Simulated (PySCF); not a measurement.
Intended: Br3In, charge -1, doublet, at a GFN2-xTB geometry (such geometries of metal compounds can be far from the true shape) (a state made from the parent by changing its charge; the spin is typed, not shown lowest) (all electrons, no relativity) (in this run its highest filled SCF level lies above zero, so its values depend strongly on the basis, on diffuse functions most of all), R2SCAN/STO-3G in PySCF.

The PySCF input:
```python
from pyscf import gto, scf, dft

mol = gto.Mole()
mol.atom = '''
    In   -0.242139    0.266328    0.544299
    Br   -1.919181   -1.622699   -0.424872
    Br    0.107088    2.147793   -1.368373
    Br    2.151088   -0.897952    1.031226
'''
mol.basis = 'sto-3g'
mol.charge = -1
mol.spin = 1
mol.verbose = 4
mol.build()

mf = dft.UKS(mol)
mf.xc = 'r2scan'
mf.disp = 'd3-bj'
mf.kernel()
```

What the program printed (banner, timings and long lists left out):

```
basis = sto-3g
ecp = {}

******** <class 'pyscf.dft.uks.UKS'> ********
method = UKS
initial guess = minao
damping factor = 0
level_shift factor = 0
DIIS = <class 'pyscf.scf.diis.CDIIS'>
diis_start_cycle = 1
diis_space = 8
diis_damp = 0
SCF conv_tol = 1e-09
SCF conv_tol_grad = None
SCF max_cycles = 50
direct_scf = True
direct_scf_tol = 1e-13
number electrons alpha = 78  beta = 77
XC library pyscf.dft.libxc version 7.1.2
    S. Lehtola, C. Steigemann, M. J. T. Oliveira, and M. A. L. Marques,  SoftwareX 7, 1–5 (2018)
XC functionals = r2scan
    J. W. Furness, A. D. Kaplan, J. Ning, J. P. Perdew, and J. Sun,  J. Phys. Chem. Lett. 11, 8208–8215 (2020)
    J. W. Furness, A. D. Kaplan, J. Ning, J. P. Perdew, and J. Sun,  J. Phys. Chem. Lett. 11, 9248–9248 (2020)
    J. W. Furness, A. D. Kaplan, J. Ning, J. P. Perdew, and J. Sun,  J. Phys. Chem. Lett. 11, 8208–8215 (2020)
    J. W. Furness, A. D. Kaplan, J. Ning, J. P. Perdew, and J. Sun,  J. Phys. Chem. Lett. 11, 9248–9248 (2020)
radial grids:
    Treutler-Ahlrichs [JCP 102, 346 (1995); DOI:10.1063/1.469408] (M4) radial grids

becke partition: Becke, JCP 88, 2547 (1988); DOI:10.1063/1.454033
pruning grids: <function nwchem_prune>
grids dens level: 3
symmetrized grids: False
atomic radii adjust function: <function treutler_atomic_radii_adjust>
small_rho_cutoff = 0
Set gradient conv threshold to 3.16228e-05
tot grids = 83152
Traceback (most recent call last):
  File "input.py", line 19, in <module>
  File "<string>", line 2, in kernel
  File "site-packages/pyscf/scf/hf.py", line 2099, in scf
  File "site-packages/pyscf/scf/hf.py", line 133, in kernel
  File "site-packages/pyscf/scf/hf.py", line 311, in energy_tot
  File "site-packages/pyscf/scf/dispersion.py", line 256, in check_disp
ValueError: Unknown dispersion version d3-bj.
```

Problem. Why isn't this the intended calculation, and what should change?

Solution. The dispersion key is misspelt. The program stops before any SCF cycle: `ValueError: Unknown dispersion version d3-bj.`. Mend: drop it, as the mended run does, or spell it d3bj.
```diff
 mf.xc = 'r2scan'
-mf.disp = 'd3-bj'
 mf.kernel()
```
The mended run converges to -13323.44294 Eh.
